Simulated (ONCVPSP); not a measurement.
## Scattering properties, ONCV potential for Er (Z = 68)

Er (Z = 68), optimised norm-conserving Vanderbilt (ONCV), made with ONCVPSP 4.0.1 (LDA (Perdew-Wang 92), scalar-relativistic). Core [Kr], reference 4d10 4f12 5s2 5p6 6s2. Waves: 5s+6s: rc 2.35 bohr, ncon 5, nbas 8, qcut 4.3 1/bohr, 2 projectors; 5p: rc 1.40 bohr, ncon 4, nbas 8, qcut 7.1 1/bohr, 2 projectors, debl 1.5 Ha; 4d: rc 0.65 bohr, ncon 4, nbas 8, qcut 12.7 1/bohr, 2 projectors, debl 2.1 Ha; 4f: rc 0.85 bohr, ncon 4, nbas 9, qcut 19.1 1/bohr, 2 projectors, debl 2.9 Ha. Local part: polynomial inside 0.50 bohr (lpopt 5, dvloc0 6 Ha). Core correction: Teter function, fcfact 3.75, rcfact 1.65.

In the d channel the program set the typed energies aside and used -6.071, 0.250 Ha.

The phase is arctan(r·R′/R) of the radial function R(r), unwrapped; energies in Ha, scanned from -8 to 5 Ha. A pole is an energy at which the radial function vanishes at the test radius. The pseudo phase is shifted by a multiple of π to meet the all-electron one at the reference energy, and phase errors are pseudo minus all-electron; the curves can meet again beyond the range given. Levels narrower than the energy grid can be missing from the lists of poles. Where the grid stepped over a known ghost or core level, its pole and its step of π were put in at the level’s energy.

Question: For each channel, where are the poles, and over which energies does the pseudopotential scatter like the atom?

Answer:

| channel | radius (bohr) | reference energy (Ha) | poles, all-electron | poles, pseudo | unbroken range about the reference energy with phases within 0.05 rad | phase error 1 Ha above the reference energy (rad) |
| --- | --- | --- | --- | --- | --- | --- |
| s | 2.38 | -0.15 | -1.82, 2.57 | -1.82, -0.39, 2.62 | -0.4 to 4.6 | +0.004 |
| p | 1.42 | -0.97 | 2.48 | 2.48 | the whole range | -0.000 |
| d | 0.66 | -6.07 | 3.96 | 3.96 | the whole range | +0.000 |
| f | 0.86 | -0.12 | 2.87 | 2.87 | the whole range | +0.000 |

Note: ghosts flagged at negative energy: s at -1040.7 eV, s at -10.5 eV, p at -578.7 eV; no localised positive-energy state flagged. A true bound ghost makes a file unfit for plane-wave use.

Phases in the s channel:

```
E (Ha)  all-electron  pseudo
 -7.96         1.447   4.588
 -7.24         1.439   4.581
 -6.52         1.430   4.571
 -5.80         1.418   4.560
 -5.08         1.404   4.545
 -4.36         1.384   4.525
 -3.64         1.353   4.495
 -2.92         1.297   4.438
 -2.20         0.978   4.119
 -1.48        -1.780   1.362
 -0.76        -2.013   1.127
 -0.04        -2.787  -2.787
  0.68        -4.226  -4.222
  1.40        -4.546  -4.543
  2.12        -4.664  -4.660
  2.84        -4.739  -4.732
  3.56        -4.813  -4.802
  4.28        -4.936  -4.907
  5.00        -5.433  -5.252
```

The ONCVPSP run behind this took 6.2 s of wall time on one thread (processor not recorded).
